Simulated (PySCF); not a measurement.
Spectrum to structure. Method: TDDFT CAM-B3LYP/def2-SVPD, vertical, gas phase, core orbitals frozen in the response in PySCF 2.14.0, density-fitted response routines. Geometries: GFN2-xTB, one conformer each.

```json
{"state": "S1", "E (eV)": "7.23", "f": "0.0013"}
{"state": "S2", "E (eV)": "7.68", "f": "0.012"}
{"state": "S3", "E (eV)": "7.97", "f": "0.017"}
{"state": "S4", "E (eV)": "8.26", "f": "0.030"}
{"state": "S5", "E (eV)": "8.34", "f": "0.067"}
{"state": "S6", "E (eV)": "8.52", "f": "0.0047"}
{"state": "S7", "E (eV)": "8.56", "f": "0.015"}
{"state": "S8", "E (eV)": "8.67", "f": "0.042"}
```

**Question.** Which structure fits?
A. `COCO[SiH3]`
B. `CCCN(C)[SiH3]`
C. `C[SiH2][Si@@H](C)[SiH2]N`

**Answer.** A. Its S1, at 7.23 eV, is the highest among the candidates; the nearest of the others has S1 at 5.76 eV. S1 is HOMO-1→LUMO (83%). Löwdin shares by element: HOMO oxygen 59% or more, carbon 19%, hydrogen 6% or more (atoms not listed hold the other 16%); LUMO silicon 34%, hydrogen 19% or more, carbon 10% or more (atoms not listed hold the other 37%). At the same level the other candidates give, for their lowest levels:
- `CCCN(C)[SiH3]`: 5.76 eV (f 0.003); 6.44 eV (f 0.031); 6.52 eV (f 0.004); 6.86 eV (f 0.002); 7.01 eV (f 0.027); T1 5.58 eV; HOMO -7.59, LUMO 1.21 eV
- `C[SiH2][Si@@H](C)[SiH2]N`: 5.73 eV (f 0.010); 6.41 eV (f 0.054); 6.60 eV (f 0.162); 6.82 eV (f 0.054); 6.96 eV (f 0.030); T1 5.32 eV; HOMO -8.61, LUMO 0.31 eV

Conformer computed: `[CH3:1][O:2][CH2:3][O:4][SiH3:5]`: C1–O2–C3–O4 -65°, O2–C3–O4–Si5 -134°.
Triplets come from the Tamm–Dancoff approximation.

Run times: 3 timed runs behind this (TDDFT CAM-B3LYP/def2-SVPD; inputs of 13 to 19 atoms) took 45 to 62 s of wall time each, on one thread of Arm Neoverse N1 or Arm Neoverse V2 (where recorded). Some hosts were shared with other jobs, which can slow a run.
